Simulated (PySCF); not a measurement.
C₃H₁₁FO₃Si₃.
Structure used (GFN2-xTB), in Å, numbered top down from 1:
```xyz
21
C3H11FO3Si3 angstrom
C      3.5306    0.5083    0.1003
C      2.1605    0.4076   -0.5536
F      2.3287   -0.1233   -1.8265
C      1.1839   -0.4688    0.2117
Si    -0.4707   -0.5733   -0.7005
O     -1.1265    0.9174   -0.7072
Si    -2.6428    1.3976   -0.3622
O     -3.4546    0.1423    0.2718
Si    -2.9986   -1.3877    0.5795
O     -1.4542   -1.5827    0.1163
H      3.9454   -0.4858    0.2508
H      3.4454    1.0085    1.0604
H      4.2063    1.0746   -0.5366
H      1.7301    1.4033   -0.7146
H      1.0711   -0.0599    1.2158
H      1.6148   -1.4643    0.3122
H     -0.4310   -1.0374   -2.0790
H     -2.5161    2.4036    0.6799
H     -3.2952    1.7363   -1.6159
H     -3.0119   -1.5581    2.0230
H     -3.8242   -2.2414   -0.2579
```

Level of theory: PBE0/pcSseg-1 in PySCF (dipole) on a GFN2-xTB geometry, gas phase.

Masses are those of the commonest isotopes; rigid-rotor values at the optimised geometry. The values belong to one conformer with, in the numbering `[CH3:1][C@@H:2]([F:3])[CH2:4][SiH:5]1[O:6][SiH2:7][O:8][SiH2:9][O:10]1`, C1–C2–C4–Si5 -178°, C2–C4–Si5–O6 -65°, C4–Si5–O6–Si7 -133°, Si5–O6–Si7–O8 10°, O6–Si7–O8–Si9 0°, Si7–O8–Si9–O10 -1°.

Task: Give the principal moments of inertia and the rotational constants in MHz.

Result: Ia = 280.07, Ib = 1116.74, Ic = 1255.68 u·Å²; 505379 MHz·u·Å²/I gives A = 1804, B = 452.5, C = 402.5 MHz.

Task: Classify the top.

Result: A near-prolate asymmetric top. Ray's parameter κ = (2B − A − C)/(A − C) = -0.929; −1 is the prolate and +1 the oblate limit.

Task: Is it planar, by Δ = Ic − Ia − Ib?

Result: Not planar: Δ = Ic − Ia − Ib = -141.13 u·Å². For a rigid frame Δ = −2 Σ m c², so Σ m c² = 70.56 u·Å² lies off the ab plane: 19.27 from hydrogen and 51.30 from heavier atoms. The atom farthest from that plane is 2.12 Å away.

Task: Where do the levels up to J = 3 lie, in MHz?

Result: Above 0(0,0):
J = 1: 1(0,1) 855, 1(1,1) 2207, 1(1,0) 2257
J = 2: 2(0,2) 2564, 2(1,2) 3867, 2(1,1) 4017, 2(2,1) 8073, 2(2,0) 8074
J = 3: 3(0,3) 5123, 3(1,3) 6356, 3(1,2) 6656, 3(2,2) 10638, 3(2,1) 10645, 3(3,1) 17524, 3(3,0) 17524
The levels of one J sum to (2J + 1)J(J + 1)(A + B + C)/3.

Task: Which types of transition are allowed, and where do some lines up to J = 4 fall?

Result: The dipole components are |μa| = 0.09 D, |μb| = 0.10 D, |μc| = 1.86 D. Intensities carry the squares of the components, which stand as 0.00 : 0.00 : 1.00 (a : b : c). Some lines, for components of 0.1 D or more:

| type | branch | J(Ka,Kc) | MHz | lower level (cm⁻¹) |
| --- | --- | --- | --- | --- |
| c | Q | 4(1,4) ← 4(0,4) | 1144 | 0.285 |
| c | Q | 3(1,3) ← 3(0,3) | 1233 | 0.171 |
| b | Q | 1(1,0) ← 1(0,1) | 1402 | 0.029 |
| b | Q | 2(1,1) ← 2(0,2) | 1453 | 0.086 |
| b | R | 4(0,4) ← 3(1,3) | 2174 | 0.212 |
| b | Q | 3(2,1) ← 3(1,2) | 3988 | 0.222 |
| c | R | 4(1,3) ← 3(0,3) | 5051 | 0.171 |
| b | R | 2(2,1) ← 1(1,0) | 5816 | 0.075 |
| c | R | 2(2,1) ← 1(1,1) | 5866 | 0.074 |
| b | R | 3(2,2) ← 2(1,1) | 6621 | 0.134 |
| c | R | 3(2,1) ← 2(1,1) | 6628 | 0.134 |
| c | R | 3(2,2) ← 2(1,2) | 6771 | 0.129 |
| b | Q | 3(3,0) ← 3(2,1) | 6879 | 0.355 |
| b | Q | 3(3,1) ← 3(2,2) | 6886 | 0.355 |
| b | Q | 4(3,2) ← 4(2,3) | 6889 | 0.469 |
| c | R | 4(2,2) ← 3(1,2) | 7421 | 0.222 |
| b | R | 4(2,2) ← 3(1,3) | 7721 | 0.212 |
| b | Q | 4(4,1) ← 4(3,2) | 9636 | 0.699 |
| c | R | 4(3,1) ← 3(2,1) | 10302 | 0.355 |
| c | R | 4(3,2) ← 3(2,2) | 10308 | 0.355 |
| b | R | 4(4,0) ← 3(3,1) | 13059 | 0.585 |

Stationary, but not proved a minimum. Constants of a rigid frame at the computed geometry: no zero-point averaging, no centrifugal distortion. A rigid rotor knows nothing of internal rotation, which can split or shift real lines.

On Arm Neoverse V1, one thread (shared host), this took 64 s wall. This is the PBE0/pcSseg-1 job that gave the dipole, with the shieldings it also computed.
